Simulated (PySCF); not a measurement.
C3F5 (SMILES F[C](F)C(F)=C(F)F), doublet, at a GFN2-xTB geometry; M06/6-31G run with PySCF.

This input is right and runs as meant.

The PySCF input:
```python
from pyscf import gto, scf, dft

mol = gto.M(
    atom='''
F 
C  1 1.317350
F  2 1.320463 1 112.550068
C  2 1.380407 1 123.760581 3 180.000000
F  4 1.342297 2 116.753393 1 0.000000
C  4 1.380407 5 116.753392 2 180.000000
F  6 1.320463 4 123.689351 5 -180.000000
F  6 1.317350 7 112.550068 4 180.000000
''',
    basis='6-31g',
    charge=0,
    spin=1,
    verbose=4,
)

mf = dft.UKS(mol)
mf.xc = 'm06'
mf.kernel()
```

It converges to -613.03075 Eh.

Edit:
```diff
     charge=0,
-    spin=1,
 )
```

Q: What does the program do after this edit?

A: spin was left out for an open shell. The program stops before any SCF cycle: `RuntimeError: Electron number 63 and spin 0 are not consistent`.

Edit:
```diff
     charge=0,
-    spin=1,
+    spin=2,
 )
```

Q: What happens when this is run?

A: spin was given the multiplicity 2S+1, but PySCF reads 2S. The program stops before any SCF cycle: `RuntimeError: Electron number 63 and spin 2 are not consistent`.

Edit:
```diff
 mf.xc = 'm06'
+mf.disp = 'd3-bj'
 mf.kernel()
```

Q: Predict the outcome of the edited job.

A: The dispersion key is misspelt. The program stops before any SCF cycle: `ValueError: Unknown dispersion version d3-bj.`.
